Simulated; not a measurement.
The numbers below are computed, except where a source is named.
Effect of the nuclear size on the einsteinium ion Es+, [Rn] 5f11 7s1. Code: a radial shooting solver on a logarithmic mesh with Libxc functionals. Model: Dirac Kohn-Sham, PBE, spin-unpolarised, spherical densities, finite nucleus; open shells fill j = l - 1/2 first; Fermi nuclear charge, rms radius 5.85 fm. The rms radius is varied about that value; shifts are against it.

[
 {"rms radius (fm)": "5.2303", "total energy shift (eV)": "-144", "density at nucleus (e/bohr^3)": "1.208e+07", "1s1/2 shift (meV)": "-54500", "2s1/2 shift (meV)": "-9930", "5p1/2 shift (meV)": "-15.4", "6s1/2 shift (meV)": "-34.3", "6p1/2 shift (meV)": "-1.41", "7s1/2 shift (meV)": "-2.95", "7p1/2 (empty) shift (meV)": "0.405"},
 {"rms radius (fm)": "5.5287", "total energy shift (eV)": "-75.4", "density at nucleus (e/bohr^3)": "1.164e+07", "1s1/2 shift (meV)": "-28500", "2s1/2 shift (meV)": "-5200", "5p1/2 shift (meV)": "-8.09", "6s1/2 shift (meV)": "-18.0", "6p1/2 shift (meV)": "-0.740", "7s1/2 shift (meV)": "-1.54", "7p1/2 (empty) shift (meV)": "0.212"},
 {"rms radius (fm)": "5.8505", "total energy shift (eV)": "0", "density at nucleus (e/bohr^3)": "1.12e+07", "1s1/2 shift (meV)": "0.000", "2s1/2 shift (meV)": "0.000", "5p1/2 shift (meV)": "0.000", "6s1/2 shift (meV)": "0.000", "6p1/2 shift (meV)": "0.000", "7s1/2 shift (meV)": "0.000", "7p1/2 (empty) shift (meV)": "0.000"},
 {"rms radius (fm)": "6.2191", "total energy shift (eV)": "88.1", "density at nucleus (e/bohr^3)": "1.075e+07", "1s1/2 shift (meV)": "33300", "2s1/2 shift (meV)": "6060", "5p1/2 shift (meV)": "9.48", "6s1/2 shift (meV)": "21.0", "6p1/2 shift (meV)": "0.869", "7s1/2 shift (meV)": "1.80", "7p1/2 (empty) shift (meV)": "-0.247"},
 {"rms radius (fm)": "6.6345", "total energy shift (eV)": "189", "density at nucleus (e/bohr^3)": "1.029e+07", "1s1/2 shift (meV)": "71600", "2s1/2 shift (meV)": "13000", "5p1/2 shift (meV)": "20.4", "6s1/2 shift (meV)": "45.1", "6p1/2 shift (meV)": "1.88", "7s1/2 shift (meV)": "3.87", "7p1/2 (empty) shift (meV)": "-0.530"}
]

Slopes of the eigenvalues against <r^2> in GHz/fm^2, as finite differences over the two radii next to the reference (eigenvalue slopes, not the field-shift constants of lines): 1s1/2 1840000, 2s1/2 336000, 5p1/2 524, 6s1/2 1160, 6p1/2 48.0, 7s1/2 99.7, 7p1/2 (empty) -13.7.

Cost: 5 timed runs behind this needed 0.17 to 0.2 s of wall time each (median 0.18 s), on one thread (processor not recorded).
